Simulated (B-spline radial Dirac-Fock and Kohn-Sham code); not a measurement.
Radiative decay of the L2 hole in Fm³⁺

System: fermium as Fm³⁺, [Rn] 5f11, inside a Watson sphere of charge -3 and radius 2.4 Å (a model of the Madelung potential; inside it an electron's potential energy is raised by 18.0 eV).

The run's input, task.json:

```json
{"items": [{
  "Z": 100,
  "q": 3,
  "cfg": [[1, 0, 2], [2, 0, 2], [2, 1, 6], [3, 0, 2], [3, 1, 6], [3, 2, 10], [4, 0, 2], [4, 1, 6], [4, 2, 10], [4, 3, 14], [5, 0, 2], [5, 1, 6], [5, 2, 10], [5, 3, 11], [6, 0, 2], [6, 1, 6]],
  "A": 257,
  "rrms": 5.8852,
  "watson": [-3, 2.4],
  "do": ["binding", "quiet", "decay"],
  "holes": ["K", "L1", "L2", "L3", "M1", "M2", "M3", "M4", "M5", "N1", "N2", "N3", "N4", "N5", "N6", "N7"]
}]}
```

Run with: `python xray_run.py task.json out`

Model: a relativistic independent-particle model: LDA orbitals of the hole state, radiative multipoles to third order, Auger rates from the Coulomb interaction with a continuum orbital, Dirac-Fock energies. Program: an atomic code on a B-spline grid.

```
 line  multipole  energy (eV)  rate (s⁻¹)  share (%)
L2-M1         E1      19426.0    2.09e+14       2.14
L2-M3         E2      21225.7    1.24e+13      0.127
L2-M4         E1      21886.3    7.29e+15       74.7
L2-N1         E1      24682.2    5.88e+13      0.603
L2-N3         E2      25256.6    3.99e+12     0.0408
L2-N4         E1      25569.4    1.76e+15       18.0
L2-N6         E2            –    1.36e+13      0.139
L2-O1         E1      26184.0    1.65e+13      0.169
L2-O4         E1      26487.6    3.89e+14       3.98
L2-P1         E1      26579.6    3.42e+12     0.0351
```

The listed lines hold 99.9 % of the radiative rate. A dash stands for an energy that rests on an unreliable hole state. The radiative width is 6.43 eV in the length form and 6.60 eV in the velocity form; the two differ because the transition energies are not eigenvalue differences of the potential that gave the orbitals.

Values without a named source are computed, but for edge energies of neutral atoms, which are taken from tables.
